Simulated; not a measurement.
C2H6O2Si (`C=C[SiH](O)O`). Charge 0, multiplicity 1. The structure was optimised at the PBE0-D4/def2-TZVP level. It is one conformer, not always the lowest.

```xyz
11

C     0.606   -0.008   -1.780
C     0.058   -0.738   -0.811
Si   -0.586   -0.017    0.766
O    -0.250    1.590    0.665
O     0.090   -0.734    2.082
H     0.986   -0.453   -2.695
H     0.694    1.070   -1.691
H    -0.009   -1.817   -0.952
H    -2.037   -0.242    0.970
H    -0.598    2.156    1.355
H     1.046   -0.807    2.092
```

Question: What is the dipole moment at B3LYP/def2-TZVPP? (Estimate.)

Answer: The calculation gave: 0.95 D, with components (0.86, 0.39, -0.07) D in this frame, pointing from negative to positive charge.

Question: And with PBE, r2SCAN, ωB97M-V? (Best estimate.)

Answer: Computed: PBE 0.97 D, r2SCAN 0.99 D, ωB97M-V 0.98 D.

Question: Give the Mulliken charges with B3LYP, ωB97M-V, r2SCAN in def2-TZVPP. (An estimate is asked.)

Answer: The calculation gave: 
| atom | B3LYP | ωB97M-V | r2SCAN |
| --- | --- | --- | --- |
| C1 | -0.19 | -0.19 | -0.13 |
| C2 | -0.25 | -0.28 | -0.25 |
| Si3 | 0.66 | 0.62 | 0.69 |
| O4 | -0.39 | -0.37 | -0.41 |
| O5 | -0.40 | -0.38 | -0.42 |
| H6 | 0.11 | 0.11 | 0.08 |
| H7 | 0.12 | 0.11 | 0.09 |
| H8 | 0.09 | 0.10 | 0.07 |
| H9 | -0.12 | -0.07 | -0.12 |
| H10 | 0.18 | 0.17 | 0.20 |
| H11 | 0.18 | 0.18 | 0.20 |

B3LYP here is the variant with VWN-RPA as its local correlation; programs differ in this.

Wall times of runs on this molecule (11 atoms): PBE0-D4/def2-TZVPP single point, 2.5 s; B97M-V/def2-TZVPP single point, 7.5 s; wB97M-V/def2-TZVPP single point, 9.5 s; PBE0-D4/def2-TZVP relaxation, 29 s; PBE0-D4/def2-TZVP vibrational analysis, 2.1 min. They ran on 4 threads of Arm Neoverse V2. The hosts were shared, so the times are rough. The program was a development build.
